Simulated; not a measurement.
Input (RPA@PBE/cc-pVTZ):

Input:
```yaml
crystal:
  periodic: [false, false, false]
  atoms:
    - {symbol: Se, position_ang: [-0.21872388, -0.12695634, 0.22222286]}
    - {symbol: H, position_ang: [-0.59605512, -1.20668829, -0.73806274]}
    - {symbol: F, position_ang: [0.79757714, 0.72198944, -0.84885284]}
    - {symbol: H, position_ang: [0.85447295, -0.97470113, 0.82216094]}
basis:
  gaussian:
    orbitals: cc-pVTZ
hamiltonian:
  xc: pbe
total_charge: 1
magnetization: {spin_polarized: false}
correlation: {method: rpa, electrons: outside_noble_gas}
```

Output:

```
Functional definition: PBE
integrals: 0.06 GiB planned
615 factors; integrals over basis functions are off by at most 1.2e-3 eV
mean field: 0.36 GiB planned
mean field evaluation 1: about -68067.0972 eV, gradient 9.2e1 eV
mean field evaluation 2: about -68067.0873 eV, gradient 9.2e1 eV
mean field evaluation 4: about -68075.6187 eV, gradient 3.8e1 eV
mean field evaluation 8: about -68079.2548 eV, gradient 4.3e-1 eV
mean field evaluation 16: about -68079.2504 eV, gradient 2.0e-5 eV
mean field evaluation 32: about -68052.7361 eV, gradient 3.1e1 eV
mean field -68079.25042711 eV, -2501.8663074228 hartree, gradient 1.3e-6 eV, S^2 0.000000; 0 other end points of the search recorded, 0 dependent functions left out
15 core orbitals not correlated
reference -68032.32448805 eV, -2500.1418109701 hartree; 7, 7 occupied and 79, 79 virtual orbitals, 615 factors
Total energy: -68050.61935234 eV, -2500.8141348320 hartree
```

It need not be the lowest isomer of its formula.
